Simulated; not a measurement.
A set of 12 reactions (redistribution), with CCSD(T)/CBS values in kJ/mol:

```
                                                                                                                           reaction      ΔE
                                                        `[F][GeH2][SH]` + `C[SiH2]C(O)(F)F` → `[OH][GeH]([F])[SH]` + `C[SiH2]C(F)F`   -56.3
                                                              `C[SiH2][BH][ZnH]` + `C[NH][ZnH]` → `C[SiH2][NH][ZnH]` + `C[BH][ZnH]`  -172.8
                                                              `C[SiH](S)O[SiH3]` + `CC#C[SiH3]` → `C[SiH](C)O[SiH3]` + `[SiH3]C#CS`    88.2
                                                    `[F][GeH2][SH]` + `C[SiH2][GeH2][PH2]` → `[PH2][GeH2][SH]` + `C[SiH2][GeH2][F]`    11.7
                                        `C#[C][Hf]([F])([Cl])[Cl]` + `ClC1O[SiH2]O1` → `C#[C][Hf]([Cl])([Cl])[Cl]` + `FC1O[SiH2]O1`    -4.8
                                                          `[BH2][GeH2][CH2][SiH3]` + `CB(N)O` → `[NH2][GeH2][CH2][SiH3]` + `BB(C)O`   124.0
                                                                        `CN[SiH](N)N` + `N[SiH](O)F` → `CN[SiH2]N` + `N[Si](N)(O)F`    -4.6
`CC(C)(C)[NH][Sn]([CH3])([CH3])[Cl]` + `[F][Sn]([Cl])([Cl])[Cl]` → `[CH3][Sn]([CH3])([F])[Cl]` + `CC(C)(C)[NH][Sn]([Cl])([Cl])[Cl]`   -33.1
                                      `[SeH][SiH2][TeH]` + `[CH3][GeH]([SiH3])[Cl]` → `[CH3][GeH]([Cl])[SeH]` + `[SiH3][SiH2][TeH]`     9.4
                                                  `BN(C)C=C` + `[SiH3][SiH2][SiH2][SiH3]` → `B[SiH2][SiH2][SiH3]` + `C=CN(C)[SiH3]`   129.6
                                        `C[CH2][Al]([CH3])[F]` + `CC(C)[O][Cd][NH2]` → `CC(C)[O][Al]([CH3])[F]` + `C[CH2][Cd][NH2]`  -112.9
                                                                  `FCN[SiH2]Cl` + `C=[CH][SnH3]` → `FCN[SiH3]` + `C=[CH][SnH2][Cl]`     6.3
```

Gas-phase electronic energies from the program, PBE0-D4/def2-TZVP geometries. CBS: MP2 limit from def2 TZ/QZ plus the TZ coupled-cluster correction, frozen cores. This one scheme is used for every species. Functionals use def2-TZVPP. B3LYP here is the variant with VWN-RPA as its local correlation; programs differ in this. def2 core potentials past Kr. For Cd, Ge, Hf, Se, Sn, Te outer-core shells are correlated without core-valence functions, which leaves a few kJ/mol of doubt a bond. Scalar relativity is left out up to krypton. Each species was taken in one conformer, which may not be the lowest.

(1) Give the mean, mean absolute and largest difference (level minus CCSD(T)/CBS, kJ/mol) for: PBE-D4, PBE0-D4, ωB97X-V, B2PLYP, r2SCAN, PBE0, B3LYP, SCS-MP2/def2-TZVPP, CCSD/def2-TZVPP, CCSD(T)/def2-TZVPP, MP2/def2-QZVPP, SCS-MP2/def2-QZVPP, MP2/CBS(def2), CCSD/CBS(def2). (An estimate is asked.)

The largest T1 diagnostic in the set is 0.015, for `C[NH][ZnH]` (customary mark 0.02).

CCSD(T)/CBS is a level of theory with its own doubt, and the functionals carry their triple-zeta basis error, so these figures describe this set and don't rank the functionals.

Results:

(1) Computed: 
```
             level  mean  mean absolute  largest
            PBE-D4   3.5            6.3     17.4
           PBE0-D4   2.0            3.8     10.4
           ωB97X-V   0.7            3.1      8.2
            B2PLYP  -1.3            1.7     -4.5
            r2SCAN   0.5            2.7      7.9
              PBE0   1.7            4.1     11.6
             B3LYP  -0.8            3.2      6.7
SCS-MP2/def2-TZVPP  -2.6            3.1     -8.3
   CCSD/def2-TZVPP  -0.9            2.1     -4.7
CCSD(T)/def2-TZVPP  -0.2            2.0      5.1
    MP2/def2-QZVPP  -1.9            3.0    -10.7
SCS-MP2/def2-QZVPP  -2.5            2.9     -6.9
     MP2/CBS(def2)  -1.8            3.1    -11.4
    CCSD/CBS(def2)  -0.7            1.1     -2.6
```

Wall-clock times of runs on species here (5 to 25 atoms): PBE-D4/def2-TZVPP single point (47 runs), 1 to 17 s each on 2 to 6 threads, plus one NVIDIA H100 GPU for 5 of the runs; PBE0-D4/def2-TZVPP single point (47 runs), 1.3 to 31 s each on 2 to 6 threads, plus one NVIDIA H100 GPU for 5 of the runs; MP2/def2-QZVPP single point (41 runs), 4.1 s to 2 min each on 2 to 6 threads, plus one NVIDIA H100 GPU for 6 of the runs; CCSD(T)/def2-QZVPP single point (2 runs), 13 to 39 s each on one NVIDIA H100 GPU, with 2 threads; CCSD(T)/def2-TZVPP single point (43 runs), 3.2 s to 12 min each on 2 to 6 threads, plus one NVIDIA H100 GPU for 8 of the runs; PBE0-D4/def2-TZVP vibrational analysis (34 runs), 45 s to 3.9 min each on 2 to 4 threads, plus one NVIDIA H100 GPU for one of the runs. They ran on various AMD EPYC, Arm Neoverse and Intel Xeon processors (where recorded). Some hosts and some GPUs were shared with other jobs. The program was a development build.
